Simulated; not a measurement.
A made-up structure of C2H5NSi, closed shell:

C1  (-0.106, 1.809, -1.227)
C2  (0.294, 0.711, -0.636)
N3  (0.713, -0.295, -0.118)
Si4  (0.034, -1.441, 1.000)
H5  (-0.601, 1.758, -2.187)
H6  (0.381, 0.498, 0.398)
H7  (0.058, -2.766, 0.338)
H8  (-1.357, -1.090, 1.390)
H9  (0.909, -1.455, 2.196)
(Å)

It is relaxed with PBE-D4/def2-SVP and then PBE0-D4/def2-TZVP. Atoms count as bonded within 1.22 times the sum of their covalent radii (H–H: 0.88 Å). The end point is not checked to be a true minimum.

Question: Does its bonding change? (A judgement: the text doesn't fix the answer.)

Answer: The calculation gives: Yes. Formed: none; broken: C2–H6.

Where it ends: The first stage lowers the energy by 4.93 eV in 10 steps. It ends as C₂H₅NSi (C#CN[SiH3]):
```csv
atom,x (Å),y (Å),z (Å)
C1,-0.3373,1.2967,-1.6173
C2,0.1181,0.7668,-0.6382
N3,0.5851,0.1326,0.4422
Si4,-0.0424,-1.3924,1.0008
H5,-0.7315,1.7742,-2.4808
H6,1.3366,0.5906,0.9338
H7,0.1209,-2.4414,-0.0358
H8,-1.4817,-1.2778,1.3428
H9,0.7572,-1.7195,2.2068
```

For scale, one of the runs: PBE0-D4/def2-TZVP relaxation, 160 basis functions, launched by `dft run in.yaml --threads 2 --pin off --events-out ev --progress --plain --max-ram 4352MiB`. Hardware: 2 CPU threads of an Arm Neoverse V1, shared host. Wall time about 40 s.
